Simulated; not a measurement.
Molecule: sum formula BN2H4Cl, charge 0, multiplicity 1. SMILES: NB(N)Cl

Atoms: N1, B2, N3, Cl4, H5, H6, H7, H8. Bonds: N1-B2, N1-H5, N1-H6, B2-N3, B2-Cl4, N3-H7, N3-H8.

Optimised bond lengths (Å) and angles (degrees) at several levels: HF/def2-TZVP with the program; PBE/def2-TZVP with the program; B3LYP-D3(BJ)/def2-TZVP with the program.

| coordinate | HF/def2-TZVP | PBE/def2-TZVP | B3LYP-D3(BJ)/def2-TZVP |
|---|---|---|---|
| N1-B2 | 1.401 | 1.413 | 1.406 |
| N1-H5 | 0.991 | 1.012 | 1.005 |
| N1-H6 | 0.990 | 1.011 | 1.004 |
| B2-N3 | 1.401 | 1.413 | 1.406 |
| B2-Cl4 | 1.804 | 1.800 | 1.801 |
| B2-N1-H5 | 123.2 | 123.8 | 123.6 |
| B2-N1-H6 | 122.2 | 121.8 | 122.0 |
| H5-N1-H6 | 114.5 | 114.3 | 114.4 |
| N1-B2-N3 | 124.5 | 124.6 | 124.6 |
| N1-B2-Cl4 | 117.7 | 117.7 | 117.7 |
